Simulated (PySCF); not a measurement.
**Distorted geometries of [Nd(CN)2]+**

[Nd(CN)2]+ (singlet in the valence; each metal's 4f electrons, 3 of them, lie in its core potential, out of spins and levels). PySCF 2.14.0, RKS TPSS, Nd lcecp-1-SVP with ECP49, C def2-SVP, N def2-SVP; non-relativistic Hamiltonian with scalar-relativistic core potentials where named; density fitting; no spin-orbit coupling. Relaxed geometry:

```xyz
5

Nd   -0.1705    1.2427    0.0000
C     0.0118   -0.0860    1.8962
N     0.1000   -0.7291    2.8824
C     0.0118   -0.0860   -1.8962
N     0.1000   -0.7291   -2.8824
```

Task: Order these distorted geometries by energy above the relaxed one, lowest first.
A.
```xyz
5

Nd   -0.3379    1.3072    0.0517
C    -0.0633    0.1045    1.8104
N     0.1619   -0.9146    2.9519
C     0.0925   -0.0448   -1.9676
N     0.1999   -0.8398   -2.8464
```
B.
```xyz
5

Nd   -0.1602    1.2541   -0.0360
C     0.0061   -0.1208    1.9347
N     0.0815   -0.6834    2.8583
C     0.0358   -0.0991   -1.8629
N     0.0899   -0.7382   -2.8942
```
C.
```xyz
5

Nd   -0.1560    1.1863    0.0854
C     0.0894   -0.0754    1.8692
N     0.0087   -0.7357    2.7389
C     0.0097   -0.0508   -1.8219
N     0.1014   -0.7119   -2.8716
```

Result: B (0.73 eV), C (0.81 eV), A (3.80 eV).

Task: Which forces (eV/Å) act in the one that lies 3.80 eV up?

Result: 
```
Nd  -0.13  0.87 -3.24
C    2.18 -9.81 11.41
N   -1.83  8.29 -9.27
C   -0.15 -0.08  0.38
N   -0.07  0.73  0.72
```
Forces carry noise of the integration grid, about 0.01 to 0.03 eV/Å.

No frequency check is given that shows the relaxed geometry to be a minimum. An lcecp potential fixes the number of 4f electrons, so in runs with it no electron can move into or out of that shell.

Cost: 4 timed runs behind this (inputs of 5 atoms) took 4.1 s to 1.8 min of wall time each, on 2 threads of Arm Neoverse V1. The hosts were shared with other jobs.
